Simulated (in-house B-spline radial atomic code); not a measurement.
Orbital energies and mean radii along the 51-electron series, configuration [Kr] 4d10 4f5. The effective charge is n√(-2ε), a non-relativistic measure. Computed with a radial B-spline atomic code at the basis-set limit: Dirac-Hartree-Fock, average of the configuration, finite nuclei.

| ion | Z | energy of 3d5/2 (Eh) | mean radius of 3d5/2 (bohr) | energy of 4d5/2 (Eh) | mean radius of 4d5/2 (bohr) | effective charge of 3d5/2 |
| --- | --- | --- | --- | --- | --- | --- |
| Gd13+ | 64 | -53.921 | 0.22222 | -14.64 | 0.62116 | 31.154 |
| Tb14+ | 65 | -57.345 | 0.21765 | -16.16 | 0.60236 | 32.128 |
| Dy15+ | 66 | -60.887 | 0.21327 | -17.749 | 0.58467 | 33.105 |
| Ho16+ | 67 | -64.546 | 0.20905 | -19.406 | 0.56799 | 34.086 |
| Er17+ | 68 | -68.321 | 0.20499 | -21.13 | 0.55224 | 35.068 |
| Tm18+ | 69 | -72.211 | 0.20109 | -22.921 | 0.53736 | 36.053 |
| Yb19+ | 70 | -76.216 | 0.19733 | -24.777 | 0.52327 | 37.039 |
| Lu20+ | 71 | -80.335 | 0.1937 | -26.7 | 0.50992 | 38.027 |
| Hf21+ | 72 | ? | ? | ? | ? | ? |
| Ta22+ | 73 | -88.913 | 0.18682 | -30.742 | 0.48518 | 40.005 |
| W23+ | 74 | -93.372 | 0.18356 | -32.86 | 0.47371 | 40.996 |
| Re24+ | 75 | -97.944 | 0.1804 | -35.043 | 0.46277 | 41.988 |
| Os25+ | 76 | ? | ? | ? | ? | ? |
| Ir26+ | 77 | -107.42 | 0.1744 | -39.603 | 0.44237 | 43.973 |
| Pt27+ | 78 | -112.33 | 0.17154 | -41.98 | 0.43284 | 44.966 |
| Au28+ | 79 | -117.35 | 0.16878 | -44.421 | 0.42372 | 45.96 |
| Hg29+ | 80 | -122.48 | 0.16609 | -46.927 | 0.41497 | 46.954 |
| Tl30+ | 81 | -127.73 | 0.16349 | -49.496 | 0.40659 | 47.949 |
| Pb31+ | 82 | ? | ? | ? | ? | ? |
| Bi32+ | 83 | -138.55 | 0.15852 | -54.828 | 0.3908 | 49.938 |
| Po33+ | 84 | -144.12 | 0.15615 | -57.59 | 0.38336 | 50.933 |

(1) Fill in the row of Hf21+.

(2) Fill in the row of Os25+.

(3) Fill in the row of Pb31+.

(4) How does the screening of 3d5/2 change?

## Answers

(1) energy of 3d5/2 (Eh): -84.567; mean radius of 3d5/2 (bohr): 0.1902; energy of 4d5/2 (Eh): -28.688; mean radius of 4d5/2 (bohr): 0.49724; effective charge of 3d5/2: 39.016.

(2) energy of 3d5/2 (Eh): -102.63; mean radius of 3d5/2 (bohr): 0.17735; energy of 4d5/2 (Eh): -37.291; mean radius of 4d5/2 (bohr): 0.45234; effective charge of 3d5/2: 42.98.

(3) energy of 3d5/2 (Eh): -133.08; mean radius of 3d5/2 (bohr): 0.16097; energy of 4d5/2 (Eh): -52.13; mean radius of 4d5/2 (bohr): 0.39854; effective charge of 3d5/2: 48.943.

(4) Z less the effective charge goes from 32.85 at Z = 64 to 33.07 at Z = 84; as the effective charge is taken from the energy by the non-relativistic formula, relativistic binding enters this too.

Time and hardware: 21 timed runs behind this needed 0.7 to 2.3 s of wall time each (median 0.97 s), on one thread (processor not recorded).
